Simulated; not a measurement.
The gradient vanishes at this geometry of [Sn(OH)3]+ (point group C1).

```xyz
7

Sn     0.3166     0.9511     0.1585
O      1.1995    -0.7345    -0.6829
H      2.0627    -1.0254    -0.3068
O      0.2062    -0.7313     1.4011
H     -0.5426    -1.3359     1.1801
O     -1.4474     1.0114    -0.7089
H     -1.7950     1.8645    -1.0411
```
Charge +1, spin multiplicity 3.

Q: A frequency calculation with PBE/def2-TZVP with def2 ECPs, unrestricted follows. What does it show?

A: Minimum. Harmonic wavenumbers (cm⁻¹): 84, 133, 201, 239, 366, 394 (the lowest ones). At this level the state lies 39.9 kcal/mol above the end found at multiplicity 1. At this point <S²> = 2.01. Spin–orbit coupling is left out, which matters for heavy atoms.
